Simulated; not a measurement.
The numbers below are computed, except where a source is named.
Gd V, 60 electrons, occupied as [Kr] 4d10 4f6 5s2 5p5 6p1 (not the ground configuration). Level of theory: scalar-relativistic Kohn-Sham, PBE, spin-unpolarised, spherical densities, finite nucleus; Fermi nuclear charge, rms radius 5.1569 fm (a radial shooting solver on a logarithmic mesh with Libxc functionals).

Unscreened Slater integrals over Kohn-Sham orbitals (hartree). Empty in this configuration: 5d.

integral,value
"F0(6p,6p)",0.28046
"F2(6p,6p)",0.15469
"F0(6p,4f)",0.36843
"F2(6p,4f)",0.061130
"G2(6p,4f)",0.016411
"G4(6p,4f)",0.015282
"F0(6p,5p)",0.34581
"F2(6p,5p)",0.10421
"G0(6p,5p)",0.020423
"G2(6p,5p)",0.028696
"F0(6p,5s)",0.35164
"G1(6p,5s)",0.033299
"F0(6p,5d)",0.33105
"F2(6p,5d)",0.12850
"G1(6p,5d)",0.053719
"G3(6p,5d)",0.047747
"F0(4f,4f)",1.1654
"F2(4f,4f)",0.55928
"F4(4f,4f)",0.35190
"F6(4f,4f)",0.25344
"F0(4f,5p)",0.74466
"F2(4f,5p)",0.26088
"G2(4f,5p)",0.12784
"G4(4f,5p)",0.10152
"F0(4f,5s)",0.81958
"G3(4f,5s)",0.14880
"F0(4f,5d)",0.60015
"F2(4f,5d)",0.16755
"F4(4f,5d)",0.084534
"G1(4f,5d)",0.073394
"G3(4f,5d)",0.063468
"G5(4f,5d)",0.049457
"F0(5p,5p)",0.62199
"F2(5p,5p)",0.33835
"F0(5p,5s)",0.65766
"G1(5p,5s)",0.44495
"F0(5p,5d)",0.53438
"F2(5p,5d)",0.27164
"G1(5p,5d)",0.32553
"G3(5p,5d)",0.20388
"F0(5s,5s)",0.70263
"F0(5s,5d)",0.55411
"G2(5s,5d)",0.21770
"F0(5d,5d)",0.47928
"F2(5d,5d)",0.25620
"F4(5d,5d)",0.17252

Derived for the open shells (J is the average intra-shell exchange parameter used in DFT+U). 4f: F4/F2 = 0.629, F6/F2 = 0.453, J = (286 F2 + 195 F4 + 250 F6)/6435 = 0.04537 hartree. 5p: J = F2/5 = 0.06767 hartree. 6p: J = F2/5 = 0.03094 hartree.

The run behind this took 0.15 s of wall time on one thread of Arm Neoverse V2. The host was shared, so the time is rough.
